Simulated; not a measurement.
A set of 12 reactions (substitution), with CCSD(T)/CBS values in kJ/mol:

```tsv
reaction	ΔE
`FC1(Cl)O[SiH2]1` + HCl → `ClC1(Cl)O[SiH2]1` + H–F	-4.8
`OC(O)O[SiH3]` + NH₃ → `NC(O)O[SiH3]` + H₂O	0.3
`F[C@H]1C[C@@H]1[AlH2]` + H–F → `F[C@H]1C[C@@H]1F` + `[AlH3]`	105.8
`CC[SiH2]S` + `CCCO` → `CCCOCC` + `[SiH3]S`	67.8
`CC[Si]Cl` + `S[SiH2]Cl` → `CCS[SiH2]Cl` + `[SiH]Cl`	47.6
`FCSC[SiH3]` + H₂S → `FCSCS` + SiH₄	41.5
`N#C[Si](F)(Cl)Cl` + `C=N` → `C=NC#N` + `F[SiH](Cl)Cl`	67.8
`NCCS` + H₂Te → `SC[TeH]` + CH₃NH₂	10.6
`COBCS` + NH₃ → `COBCN` + H₂S	42.2
`ICI` + HBr → `BrCI` + HI	15.2
`CNC(S)S` + H–F → `FC(S)S` + CH₃NH₂	42.7
`CC1=CCS(=O)(=O)C1` + `O[SiH](O)S` → `CS[SiH](O)O` + `O=S1(=O)CC=CC1`	28.8
```

Program: an electronic-structure code. Geometries: PBE0-D4/def2-TZVP. ΔE: electronic, gas phase. CBS: MP2 limit from def2 TZ/QZ plus the TZ coupled-cluster correction, frozen cores. This one scheme is used for every species. Functionals use def2-TZVPP. Elements past krypton have def2 core potentials. For Br, I, Te outer-core shells are correlated without core-valence functions, which leaves a few kJ/mol of doubt a bond. Scalar relativity is left out up to krypton. Each species was taken in one conformer, which may not be the lowest.

**Question.** Give the mean, mean absolute and largest difference (level minus CCSD(T)/CBS, kJ/mol) for: PBE-D4, PBE0-D4, ωB97M-V, B2PLYP, r2SCAN, PBE0, HF/def2-TZVPP, MP2/def2-TZVPP, CCSD/def2-TZVPP, HF/def2-QZVPP, SCS-MP2/def2-QZVPP, HF/CBS(def2), MP2/CBS(def2), CCSD/CBS(def2). (An estimate is asked.)

**Answer.** Computed: 
| level | mean | mean absolute | largest |
| --- | --- | --- | --- |
| PBE-D4 | -3.5 | 6.6 | -24.6 |
| PBE0-D4 | -2.1 | 5.6 | -19.3 |
| ωB97M-V | -1.2 | 6.2 | -15.8 |
| B2PLYP | -3.0 | 6.4 | -14.6 |
| r2SCAN | -2.2 | 8.1 | -19.8 |
| PBE0 | -3.2 | 7.8 | -22.1 |
| HF/def2-TZVPP | -6.4 | 14.5 | -37.1 |
| MP2/def2-TZVPP | 2.1 | 3.3 | 10.8 |
| CCSD/def2-TZVPP | -0.4 | 5.2 | 11.5 |
| HF/def2-QZVPP | -6.4 | 14.2 | -36.4 |
| SCS-MP2/def2-QZVPP | -0.7 | 1.1 | -2.8 |
| HF/CBS(def2) | -6.4 | 14.1 | -36.3 |
| MP2/CBS(def2) | 2.1 | 6.0 | 14.7 |
| CCSD/CBS(def2) | -0.4 | 1.8 | -4.8 |

The largest T1 diagnostic in the set is 0.016, for `C=NC#N` (customary mark 0.02).

CCSD(T)/CBS is a level of theory with its own doubt, and the functionals carry their triple-zeta basis error, so these figures describe this set and don't rank the functionals.

Wall-clock times of runs on species here (2 to 18 atoms): PBE-D4/def2-TZVPP single point (43 runs), 0.2 to 12 s each on 2 to 4 threads, plus one NVIDIA H100 GPU for 3 of the runs; CCSD(T)/def2-QZVPP single point (13 runs), 0.75 to 25 s each on 2 threads, plus one NVIDIA H100 GPU for one of the runs; PBE0-D4/def2-TZVP relaxation (43 runs), 0.6 s to 1.8 min each on 2 to 4 threads, plus one NVIDIA H100 GPU for 4 of the runs; PBE0-D4/def2-TZVP vibrational analysis (34 runs), 0.8 s to 4.1 min each on 2 to 4 threads, plus one NVIDIA H100 GPU for 2 of the runs. They ran on various AMD EPYC, Arm Neoverse and Intel Xeon processors (where recorded). Some hosts and some GPUs were shared with other jobs. The program was a development build.
